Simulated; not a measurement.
Reactions of `C#[C][Zr]([OH])([F])[Cl]`.

Gas-phase electronic energies from the program, PBE0-D4/def2-TZVP geometries. CCSD(T)/CBS adds triple-zeta CCSD(T) − MP2 to the extrapolated MP2 energy (def2 sets, frozen cores). This one scheme is used for every species. DFT in def2-TZVPP. Elements past krypton have def2 core potentials. For Se, Zr outer-core shells are correlated without core-valence functions, which leaves a few kJ/mol of doubt a bond. Scalar relativity is left out up to krypton. One conformer a species, not always the lowest.

```csv
reaction,PBE-D4 (kcal/mol),PBE0-D4 (kcal/mol),B2PLYP (kcal/mol)
`C#[C][Zr]([OH])([F])[Cl]` + H₂S → `[OH][Zr]([F])([SH])[Cl]` + acetylene,-16.1,-16.3,-15.3
`C#[C][Zr]([OH])([F])[Cl]` + H₂O → `C#[C][Zr]([OH])([OH])[F]` + HCl,7.7,8.3,6.9
`C#[C][Zr]([OH])([F])[Cl]` + dimethylamine → `C#[C][Zr]([OH])([Cl])[N](C)C` + H–F,22.5,22.3,24.1
`C#[C][Zr]([OH])([F])[Cl]` + H₂O → `C#[C][Zr]([OH])([OH])[Cl]` + H–F,11.6,10.8,10.8
`C#[C][Zr]([OH])([F])[Cl]` + ethanol → `CC[O][Zr]([OH])([F])[Cl]` + acetylene,-27.5,-27.7,-29.2
`C#[C][Zr]([OH])([F])[Cl]` + CH₃NH₂ → `C[NH][Zr]([OH])([F])[Cl]` + acetylene,-10.0,-9.8,-9.7
`C#[C][Zr]([OH])([F])[Cl]` + CH₃OH → `C#[C][Zr]([OH])([F])[O]C` + HCl,4.3,5.2,3.6
`C#[C][Zr]([OH])([F])[Cl]` + H₂Se → `[OH][Zr]([F])([Cl])[SeH]` + acetylene,-17.4,-18.0,-17.2
`C#[C][Zr]([OH])([F])[Cl]` + HCl → `C#[C][Zr]([F])([Cl])[Cl]` + H₂O,-5.7,-6.1,-4.7
`C#[C][Zr]([OH])([F])[Cl]` + `N=C=O` → `O=C=[N][Zr]([OH])([F])[Cl]` + acetylene,-23.3,-24.5,-25.2
```

**Question.** Give the CCSD(T)/CBS values in the same order. (An estimate is asked.)

**Answer.** The calculation gave: -15.8, 7.6, 20.1, 9.6, -28.9, -10.3, 3.9, -18.1, -5.6, -25.3 kcal/mol.

Largest T1 diagnostic: 0.018, for `N=C=O`.

Wall times of runs on species here (2 to 16 atoms): PBE-D4/def2-TZVPP single point (22 runs), 0.2 to 10 s each on 2 to 4 threads, plus one NVIDIA H100 GPU for 4 of the runs; PBE0-D4/def2-TZVP vibrational analysis (19 runs), 0.8 s to 3.1 min each on 2 to 4 threads, plus one NVIDIA H100 GPU for 5 of the runs. They ran on AMD EPYC 7R13 or Arm Neoverse V1 (where recorded). Some hosts and some GPUs were shared with other jobs. The program was a development build.
